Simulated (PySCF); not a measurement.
A PySCF script (with the pyscf-properties extension) for the NMR shieldings of SMILES C[SiH2]P(C)c1cccnc1, C7H12NPSi, on a GFN2-xTB geometry:

```python
import basis_set_exchange as bse
import numpy as np
from pyscf import gto, dft
from pyscf.prop import nmr

atoms = """
C    -3.532225   -0.657283    0.351428
Si   -1.739720   -0.881192   -0.232500
P    -0.417495    0.247453    1.198727
C    -0.943398    1.974492    0.786030
C     1.123306    0.079498    0.251109
C     1.724631   -1.179774    0.203723
C     2.915702   -1.342372   -0.476068
C     3.482514   -0.228462   -1.080011
N     2.938971    0.974252   -1.022706
C     1.799972    1.125896   -0.373605
H    -4.196424   -1.322419   -0.189995
H    -3.882886    0.358385    0.193482
H    -3.629126   -0.880347    1.409968
H    -1.610985   -0.432175   -1.628176
H    -1.343899   -2.291855   -0.154208
H    -0.290882    2.685166    1.291297
H    -1.953176    2.108134    1.170086
H    -0.936384    2.162407   -0.285908
H     1.250207   -2.015725    0.700054
H     3.398183   -2.306517   -0.532815
H     4.414299   -0.295718   -1.626205
H     1.418405    2.137540   -0.355342
"""
names = dict.fromkeys(["C", "Si", "P", "N", "H"], "pcSseg-1")
basis = {el: gto.basis.parse(bse.get_basis(n, elements=[el], fmt="nwchem")) for el, n in names.items()}
mol = gto.M(atom=atoms, basis=basis, charge=0, verbose=0)
mf = dft.RKS(mol, xc="PBE0")
mf.grids.level = 2
mf.grids.alignment = dft.numint.BLKSIZE   # the property module wants whole blocks of grid points
mf.conv_tol = 1e-9
mf.kernel()

calc = nmr.RKS(mf)   # GIAO
C = mf.mo_coeff
Co = C[:, mf.mo_occ > 0]
resp = mf.gen_response(singlet=True, hermi=2)
def vind(x):   # induced exchange potential for any number of trial vectors
    d = np.einsum("pi,xij,qj->xpq", C, 2 * x.reshape(-1, C.shape[1], Co.shape[1]), Co, optimize=True)
    return np.einsum("xpq,pi,qj->xij", resp(d - d.transpose(0, 2, 1)), C, Co, optimize=True).ravel()
mo1, _ = nmr.rhf.solve_mo1(calc, with_cphf=vind)
sigma = calc.kernel(mo1)
for i, s in enumerate(sigma):   # ppm
    w = np.linalg.eigvalsh((s + s.T) / 2)
    print("%2d %-2s iso %8.1f  s11 %8.1f  s22 %8.1f  s33 %8.1f" % (i, mol.atom_pure_symbol(i), w.mean(), *w))
```

Question: What are the results?

Answer: 
```
 0 C  iso    194.4  s11    188.9  s22    196.7  s33    197.7
 1 Si iso    380.7  s11    348.3  s22    356.9  s33    437.0
 2 P  iso    452.4  s11    379.1  s22    428.4  s33    549.7
 3 C  iso    181.2  s11    176.7  s22    177.8  s33    189.1
 4 C  iso     47.4  s11    -46.9  s22      9.8  s33    179.2
 5 C  iso     41.8  s11    -73.6  s22     26.3  s33    172.7
 6 C  iso     60.1  s11    -53.1  s22     55.5  s33    177.8
 7 C  iso     33.8  s11    -73.5  s22     27.2  s33    147.6
 8 N  iso    -94.2  s11   -414.8  s22   -177.3  s33    309.6
 9 C  iso     34.1  s11    -73.8  s22     28.6  s33    147.4
10 H  iso     31.4  s11     26.2  s22     27.8  s33     40.1
11 H  iso     31.5  s11     26.1  s22     30.4  s33     37.9
12 H  iso     31.5  s11     26.8  s22     29.4  s33     38.2
13 H  iso     27.7  s11     24.1  s22     27.5  s33     31.7
14 H  iso     27.4  s11     23.0  s22     27.0  s33     32.3
15 H  iso     29.9  s11     25.3  s22     26.4  s33     38.0
16 H  iso     30.5  s11     24.9  s22     29.0  s33     37.5
17 H  iso     30.2  s11     26.3  s22     27.5  s33     36.7
18 H  iso     23.8  s11     19.8  s22     21.1  s33     30.6
19 H  iso     24.4  s11     21.6  s22     23.7  s33     28.0
20 H  iso     23.0  s11     19.0  s22     23.3  s33     26.7
21 H  iso     23.1  s11     17.4  s22     21.3  s33     30.4
```

These numbers come from an equivalent density-fitted implementation of the same equations, which agrees with the script to about 0.01 ppm for H and up to a few tenths of a ppm for heavy atoms, so last digits may differ.

Size and cost of the density-fitted run: 244 basis functions, 55 s wall time on 1 thread of an Arm Neoverse V1, shared host; peak memory 1.1 GiB.
